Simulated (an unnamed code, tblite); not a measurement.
Cost and result up the ladder for Ti(NCS)(NMe2)3 (C₇H₁₈N₄STi) (31 atoms). The state is a singlet with charge 0. Geometry: PBE-D4/def2-SVP.

```xyz
31

Ti   -0.2666   -0.2657   -0.2640
N    -1.4150   -1.4078   -1.4003
C    -2.1182   -2.1067   -2.0963
S    -3.0456   -3.0259   -3.0136
N     0.0901    1.4017   -1.0887
C     0.5595    1.3038   -2.4597
C    -0.0897    2.7540   -0.6138
H    -0.1454    1.7845   -3.1799
H     0.6597    0.2384   -2.7638
H     1.5582    1.7862   -2.5938
H    -0.4517    2.7493    0.4329
H     0.8673    3.3303   -0.6416
H    -0.8236    3.3227   -1.2359
N     1.4028   -1.0884    0.0875
C     1.3062   -2.4543    0.5720
C     2.7546   -0.6188   -0.1098
H     1.7798   -3.1830   -0.1291
H     0.2410   -2.7553    0.6842
H     1.7961   -2.5790    1.5683
H     2.7490    0.4250   -0.4799
H     3.3408   -0.6410    0.8414
H     3.3138   -1.2483   -0.8448
N    -1.0815    0.0944    1.4073
C    -2.4488    0.5755    1.3122
C    -0.6069   -0.0939    2.7585
H    -3.1746   -0.1251    1.7908
H    -2.7528    0.6819    0.2473
H    -2.5742    1.5737    1.7978
H     0.4372   -0.4634    2.7515
H    -0.6275    0.8610    3.3386
H    -1.2338   -0.8256    3.3248
```

The unnamed code on 2 threads of AMD EPYC 7R13 on a shared host and a share (18 GiB) of an NVIDIA H100 80GB HBM3; xTB runs through tblite. Times are rough, summed over both states, and most runs start from the orbitals of an earlier one. PBE0-D4/def2-TZVP serves as the yardstick here, not as an exact answer. The other state is a triplet.

The xTB rows come from tblite. Single mean-field runs in def2-TZVP are fitted with def2-universal-jkfit. HOMO above LUMO, or a gap near zero within one spin, warns that the state may not be the lowest or that an electron is smeared out.

xTB has no spin-polarisation term.

```json
{"level": "GFN2-xTB", "functions": "80", "wall time": "-"}
{"level": "GFN1-xTB", "functions": "98", "wall time": "-"}
{"level": "PBE-D4/def2-TZVP (with forces)", "functions": "531", "wall time": "9.3 s"}
{"level": "PBE0-D4/def2-TZVP", "functions": "531", "wall time": "9.8 s"}
{"level": "r2SCAN-D4/def2-TZVP", "functions": "531", "wall time": "12 s"}
```

(1) Estimate what each level gives for the vertical triplet (eV).

## Answers

(1) 
```tsv
level	vertical triplet (eV)	difference from PBE0-D4/def2-TZVP (eV)	remarks
GFN2-xTB	2.35	-0.82	–
GFN1-xTB	1.90	-1.27	–
PBE-D4/def2-TZVP (with forces)	3.12	-0.05	gap within one spin near zero (triplet)
PBE0-D4/def2-TZVP	3.17	0.00	–
r2SCAN-D4/def2-TZVP	3.17	0.00	gap within one spin near zero (triplet)
```
